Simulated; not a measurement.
Cn I, configuration [Hg] 5f14 6p5.75 6d10 7s2 6f0.25 (fractional occupations, a model configuration).

Calculated with a radial shooting solver on a logarithmic mesh with Libxc functionals: Dirac Kohn-Sham, LDA (Slater exchange, Perdew-Zunger correlation), spin-unpolarised, spherical densities, point nucleus; open shells fill j = l - 1/2 first.

Energy parts (hartree):
part                        energy
total                  -47500.3154
kinetic                 69554.1931
electron-nucleus      -133277.5205
Hartree                 16905.6308
exchange-correlation     -682.6189

Orbitals (lengths in bohr, moments of r in powers of bohr; <r^-3> diverges for s and p1/2; r(max) is where P^2 peaks):
1s1/2: occ. 2; eigenvalue (hartree) -7086.113; <r^2> 0.0001387; r(max) 0.005193; <r> 0.009725
2s1/2: occ. 2; eigenvalue (hartree) -1440.160; <r^2> 0.001974; r(max) 0.03438; <r> 0.03998
2p1/2: occ. 2; eigenvalue (hartree) -1394.538; <r^2> 0.001281; r(max) 0.02250; <r> 0.03116
2p3/2: occ. 4; eigenvalue (hartree) -994.1216; <r^-3> 74030; <r^2> 0.002434; r(max) 0.03459; <r> 0.04462
3s1/2: occ. 2; eigenvalue (hartree) -385.2551; <r^2> 0.01311; r(max) 0.09926; <r> 0.1062
3p1/2: occ. 2; eigenvalue (hartree) -365.1564; <r^2> 0.01151; r(max) 0.09055; <r> 0.09852
3p3/2: occ. 4; eigenvalue (hartree) -268.3116; <r^-3> 20120; <r^2> 0.01752; r(max) 0.1140; <r> 0.1225
3d3/2: occ. 4; eigenvalue (hartree) -240.2725; <r^-3> 3647; <r^2> 0.01281; r(max) 0.08611; <r> 0.1044
3d5/2: occ. 6; eigenvalue (hartree) -223.8369; <r^-3> 2426; <r^2> 0.01433; r(max) 0.09181; <r> 0.1109
4s1/2: occ. 2; eigenvalue (hartree) -109.8014; <r^2> 0.05910; r(max) 0.2201; <r> 0.2283
4p1/2: occ. 2; eigenvalue (hartree) -100.3962; <r^2> 0.05762; r(max) 0.2150; <r> 0.2244
4p3/2: occ. 4; eigenvalue (hartree) -72.81514; <r^-3> 5891; <r^2> 0.08190; r(max) 0.2580; <r> 0.2684
4d3/2: occ. 4; eigenvalue (hartree) -59.20144; <r^-3> 1046; <r^2> 0.07770; r(max) 0.2439; <r> 0.2597
4d5/2: occ. 6; eigenvalue (hartree) -54.78127; <r^-3> 669.9; <r^2> 0.08455; r(max) 0.2549; <r> 0.2713
4f5/2: occ. 6; eigenvalue (hartree) -36.89927; <r^-3> 182.4; <r^2> 0.07239; r(max) 0.2081; <r> 0.2505
4f7/2: occ. 8; eigenvalue (hartree) -35.59941; <r^-3> 165.1; <r^2> 0.07540; r(max) 0.2128; <r> 0.2559
5s1/2: occ. 2; eigenvalue (hartree) -28.41333; <r^2> 0.2285; r(max) 0.4386; <r> 0.4516
5p1/2: occ. 2; eigenvalue (hartree) -24.29857; <r^2> 0.2383; r(max) 0.4436; <r> 0.4602
5p3/2: occ. 4; eigenvalue (hartree) -16.37605; <r^-3> 1683; <r^2> 0.3358; r(max) 0.5246; <r> 0.5469
5d3/2: occ. 4; eigenvalue (hartree) -10.68259; <r^-3> 269.6; <r^2> 0.3793; r(max) 0.5422; <r> 0.5784
5d5/2: occ. 6; eigenvalue (hartree) -9.57137; <r^-3> 168.8; <r^2> 0.4137; r(max) 0.5650; <r> 0.6043
6s1/2: occ. 2; eigenvalue (hartree) -5.13010; <r^2> 0.9538; r(max) 0.8705; <r> 0.9252
6p1/2: occ. 2; eigenvalue (hartree) -3.67382; <r^2> 1.099; r(max) 0.9166; <r> 0.9911
5f5/2: occ. 6; eigenvalue (hartree) -2.86949; <r^-3> 33.78; <r^2> 0.5754; r(max) 0.6086; <r> 0.7032
5f7/2: occ. 8; eigenvalue (hartree) -2.63700; <r^-3> 29.99; <r^2> 0.6040; r(max) 0.6212; <r> 0.7203
6p3/2: occ. 3.75; eigenvalue (hartree) -2.03632; <r^-3> 323.1; <r^2> 1.695; r(max) 1.113; <r> 1.229
6d3/2: occ. 4; eigenvalue (hartree) -0.47217; <r^-3> 31.02; <r^2> 3.151; r(max) 1.342; <r> 1.646
7s1/2: occ. 2; eigenvalue (hartree) -0.43538; <r^2> 6.503; r(max) 2.046; <r> 2.397
6d5/2: occ. 6; eigenvalue (hartree) -0.35149; <r^-3> 17.49; <r^2> 3.779; r(max) 1.429; <r> 1.795
6f5/2: occ. 0.25; eigenvalue (hartree) -0.00670; <r^-3> 0.00002297; <r^2> 1651; r(max) 38.40; <r> 39.63
6f7/2: occ. 0; eigenvalue (hartree) -0.00670; <r^-3> 0.00002296; <r^2> 1651; r(max) 38.40; <r> 39.63

The highest occupied level is 6f5/2 at -0.182 eV. Summed over all electrons, <r^2> = 488.7 bohr^2, which gives a Langevin (diamagnetic) susceptibility term of -387 x 10^-6 cm^3/mol.

Run time: the calculation behind this needed 0.42 s (wall time) on one thread (processor not recorded).
